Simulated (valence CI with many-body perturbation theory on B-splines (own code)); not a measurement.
Missing levels of Fm LXXXV

Method: relativistic CI+MBPT: six valence electrons over a frozen Dirac-Fock core [Ne], a basis of 9 s, 9 p, 8 d, 6 f, 3 g, 1 h functions for each j, with the one-electron correlation potential Σ1, the two-electron term Σ2, the three-electron term Σ3, Breit, model QED; selected CI, second order for the rest, scaled by the run's own slope (own B-spline code, finite nucleus).

The last digits are not significant, and no measured levels were compared; by estimate large intervals hold to a few tenths of a per cent, small ones and those within an open d or f shell to about a per cent. Among the levels kept, up to 1400 cm⁻¹ of a level comes from second order outside the variational space, and about a tenth of that is noise between levels of different J, which matters for small intervals.

| Level | E (eV) |
| --- | --- |
| (3s^2 3p1/2^2 3p3/2^2) J=2 | 0.0 |
| (3s^2 3p1/2^2 3p3/2^2) J=0 | 29.5 |
| (3s^2 3p1/2^2 3p3/2 3d3/2) J=2 | 348.6 |
| (3s^2 3p1/2^2 3p3/2 3d3/2) J=3 | 361.7 |
| (3s^2 3p1/2^2 3p3/2 3d3/2) J=1 | ? |
| (3s^2 3p1/2^2 3p3/2 3d3/2) J=0 | ? |
| (3s^2 3p1/2^2 3p3/2 3d5/2) J=4 | 675.0 |
| (3s^2 3p1/2^2 3p3/2 3d5/2) J=2 | 688.7 |
| (3s^2 3p1/2^2 3d3/2^2) J=2 | ? |
| (3s^2 3p1/2^2 3p3/2 3d5/2) J=3 | 713.6 |
| (3s^2 3p1/2^2 3p3/2 3d5/2) J=1 | 731.5 |
| (3s^2 3p1/2^2 3d3/2^2) J=0 | ? |
| (3s^2 3p1/2^2 3d3/2 3d5/2) J=3 | ? |
| (3s^2 3p1/2^2 3d3/2 3d5/2) J=2 | 1063.7 |
| (3s^2 3p1/2^2 3d3/2 3d5/2) J=4 | 1069.0 |
| (3s^2 3p1/2^2 3d3/2 3d5/2) J=1 | 1072.8 |
| (3s^2 3p1/2^2 3d5/2^2) J=4 | 1395.0 |
| (3s^2 3p1/2^2 3d5/2^2) J=2 | 1410.0 |
| (3s^2 3p1/2^2 3d5/2^2) J=0 | 1448.1 |
| (3s^2 3p1/2 3p3/2^3) J=1 | ? |

Levels are named by their leading jj configuration (3d3/2^4 stands for four electrons in 3d with j = 3/2), which in mixed levels can hold well under half, so a name can repeat and another be missing.

(1) The levels stand in rising order. What does the calculation give for the missing energies?

Answers

(1) (3s^2 3p1/2^2 3p3/2 3d3/2) J=1 362.2; (3s^2 3p1/2^2 3p3/2 3d3/2) J=0 362.7; (3s^2 3p1/2^2 3d3/2^2) J=2 712.6; (3s^2 3p1/2^2 3d3/2^2) J=0 751.1; (3s^2 3p1/2^2 3d3/2 3d5/2) J=3 1047.8; (3s^2 3p1/2 3p3/2^3) J=1 1578.1.

The run behind this took 12 min of wall time on one thread of Intel Xeon at 2.3 GHz. The host was shared with other jobs.
